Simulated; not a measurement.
Sr XIII, configuration [He] 2s2 2p5 3s2 3p6 3d9 (not the ground configuration).

All-electron calculation, scalar-relativistic Kohn-Sham, r2SCAN, spin-polarised, spherical densities, finite nucleus; open shells are filled with parallel spins first (spin-orbit coupling, left out, can overturn this in heavy ions); meta-GGA in the generalised Kohn-Sham scheme; Fermi nuclear charge, rms radius 4.224 fm. Program: a radial shooting solver on a logarithmic mesh with Libxc functionals.

Energy parts (eV):
| part | energy |
|---|---|
| total | -83155.564 |
| kinetic | 85336.425 |
| electron-nucleus | -192906.925 |
| Hartree | 26965.627 |
| exchange-correlation | -2550.690 |

Orbitals (lengths in bohr, moments of r in powers of bohr):
orbital  occ.  eigenvalue (eV)  <1/r>
1s up       1        -16380.57  39.00
1s down     1        -16371.71  39.02
2s up       1        -2517.659  8.813
2s down     1        -2502.964  8.799
2p up       3        -2284.615  8.589
2p down     2        -2267.483  8.578
3s up       1        -612.3205  3.050
3s down     1        -608.9600  3.041
3p up       3        -532.8566  2.913
3p down     3        -529.0557  2.901
3d up       5        -402.5075  2.728
3d down     4        -398.0100  2.707

The highest occupied level is 3d down at -398.01 eV. The electron density at the nucleus is 6.205e+04 e/bohr^3 (large components only). The density falls to 0.001 e/bohr^3 at r = 1.49 bohr. The spin density at the nucleus is -5.14 e/bohr^3 (1s -20.99, 2s 11.47, 3s 4.38). Spin moment in Bohr magnetons: 2. Summed over all electrons, <r^2> = 4.453 bohr^2, which gives a Langevin (diamagnetic) susceptibility term of -3.53 x 10^-6 cm^3/mol.

The run behind this needed 0.1 s of wall time on one thread (processor not recorded).
